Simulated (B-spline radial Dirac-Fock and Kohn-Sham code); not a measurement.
Es³⁰⁺: scattering cross sections and density moments

System: einsteinium as Es³⁰⁺, configuration [Xe] 4f14 5d1.

The run's input, task.json:

```json
{"items": [{
  "Z": 99,
  "q": 30,
  "cfg": [[1, 0, 2], [2, 0, 2], [2, 1, 6], [3, 0, 2], [3, 1, 6], [3, 2, 10], [4, 0, 2], [4, 1, 6], [4, 2, 10], [4, 3, 14], [5, 0, 2], [5, 1, 6], [5, 2, 1]],
  "A": 252,
  "rrms": 5.8505,
  "do": ["scatter"],
  "s": [0.0, 0.09, 0.11, 0.13, 0.16, 0.2, 0.24, 0.29, 0.35, 0.42, 0.52, 0.63, 0.76, 0.92, 1.12, 1.36, 1.66, 2.01, 2.45, 2.97, 3.61, 4.38, 5.32],
  "pz": [0, 0.1, 0.14, 0.19, 0.26, 0.36, 0.5, 0.69, 0.95, 1.3, 1.8, 2.5, 3.4, 4.7, 6.5, 9.0, 12.0, 17.0, 24.0, 33.0, 45.0],
  "hv_scatter": [1000, 5000, 8047.8, 10000, 20000, 30000, 100000, 500000]
}]}
```

Launch: `python xray_run.py task.json out`

These are calculated numbers from a radial B-spline solver; the model is relativistic Hartree-Fock (Dirac-Fock) wave functions, averaged over the configuration.

- Sum of ⟨r⟩: 17.87 bohr
- Sum of ⟨r²⟩: 7.370 bohr²
- Sum of ⟨1/r⟩: 870.41 per bohr
- Langevin diamagnetic susceptibility: -5.84 × 10⁻⁶ cm³/mol
- Lamb shielding (α²/3)Σ⟨1/r⟩: 15450 ppm

Coherent scattering is the Thomson cross section weighted by f₀², without anomalous dispersion; incoherent scattering is Klein-Nishina weighted by S. The Lamb formula is the non-relativistic shielding expression. Electron correlation is left out. A dash stands where the photon energy is too low for the impulse approximation behind that column.

```csv
hν (keV),coherent (b),incoherent (b),incoherent per electron (b)
1,3151,–,–
5,2809,2.077,0.0301
8.0478,2389,4.362,0.0632
10,2117,5.858,0.0849
20,1144,12.30,0.178
30,695.3,16.60,0.241
100,115.8,25.55,0.370
500,6.708,19.07,0.276
```

Incoherent scattering overtakes coherent scattering between 100 and 500 keV.
